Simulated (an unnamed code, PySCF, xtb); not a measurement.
Gas-phase reaction R1 + R2 → P1 + P2, each structure at its B3LYP-D3(BJ)/def2-SVP stationary point, reached from a drawn start (curvature not checked).
R1, H11NO3Si4 (SMILES N[Si](O[SiH3])(O[SiH3])O[SiH3]) (charge 0, multiplicity 1, Z-matrix in Å and degrees):
```
Si
O 1 1.6485
O 1 1.6528 2 109.25
O 1 1.6538 2 110.59 3 114.45
Si 2 1.6633 1 141.01 3 -39.39
Si 4 1.6648 1 139.40 2 47.73
Si 3 1.6665 1 135.79 2 96.77
N 1 1.7023 2 106.51 5 -164.13
H 8 1.0142 1 120.81 2 176.99
H 8 1.0144 9 111.81 1 148.07
H 5 1.4877 2 108.31 1 157.79
H 6 1.4878 4 108.12 1 159.51
H 7 1.4878 3 107.86 1 -164.14
H 7 1.4903 13 109.28 3 120.38
H 5 1.4906 11 109.43 2 -119.90
H 6 1.4907 12 109.32 4 -119.75
H 6 1.4910 12 109.55 16 -119.57
H 5 1.4915 11 109.56 15 -119.55
H 7 1.4921 13 109.26 14 119.33
```
P1, H10O4Si4 (SMILES O[Si](O[SiH3])(O[SiH3])O[SiH3]) (charge 0, multiplicity 1):
```xyz
18

O     -1.83878     0.56825    -1.32136
Si    -0.66937     0.04658    -0.28723
O     -0.48008     1.02713     1.02059
Si     0.63620     2.14940     1.55206
O      0.73979     0.05568    -1.12491
Si     1.30547    -0.01634    -2.69294
O     -1.05110    -1.45094     0.27072
Si    -0.84975    -2.31591     1.68457
H     -2.75138     0.34680    -1.10503
H      1.90746     1.47250     1.93246
H      0.91391     3.15545     0.48818
H      0.05851     2.82805     2.74240
H      2.75184    -0.35785    -2.63263
H      0.57757    -1.06449    -3.46272
H      1.13323     1.30269    -3.36209
H      0.49802    -2.05834     2.26681
H     -1.89472    -1.92900     2.67350
H     -0.98671    -3.75985     1.35763
```
R2, H2O (SMILES O) (charge 0, multiplicity 1):
| atom | x (Å) | y (Å) | z (Å) |
|---|---|---|---|
| O | 0.0000 | 0.0000 | 0.4007 |
| H | 0.0000 | 0.7570 | -0.2004 |
| H | 0.0000 | -0.7570 | -0.2004 |
P2, NH3 (SMILES N) (charge 0, multiplicity 1):
```xyz
4

N      0.0000     0.0000     0.3063
H      0.0000     0.9375    -0.1021
H      0.8119    -0.4688    -0.1021
H     -0.8119    -0.4688    -0.1021
```

P less R. No zero-point or thermal terms. One arrangement of each flexible species, with no search for the lowest.

Frozen-core correlation throughout.

Run with the unnamed code (Gaussian basis) for Hartree–Fock, density functionals and correlated methods; PySCF for the D3/D4 terms; xtb for the GFN methods. All values are computed, each at the level named.

```tsv
level	reaction energy (eV)
GFN2-xTB	-0.652
HF/cc-pV(D+d)Z	-0.557
HF/cc-pV(Q+d)Z	-0.601
PBE/def2-TZVPP	-0.490
PBE-D3(BJ)/def2-TZVPP	-0.450
PBE-D4/def2-TZVPP	-0.447
B3LYP-D3(BJ)/def2-TZVPP	[?]
MP2/cc-pV(Q+d)Z	[?]
SCS-MP2/cc-pV(T+d)Z	[?]
```

**Question.** Complete the blanks.

**Answer.** 
- B3LYP-D3(BJ)/def2-TZVPP, reaction energy (eV): -0.478
- MP2/cc-pV(Q+d)Z, reaction energy (eV): -0.486
- SCS-MP2/cc-pV(T+d)Z, reaction energy (eV): -0.539

The unnamed code is a first-principles code.
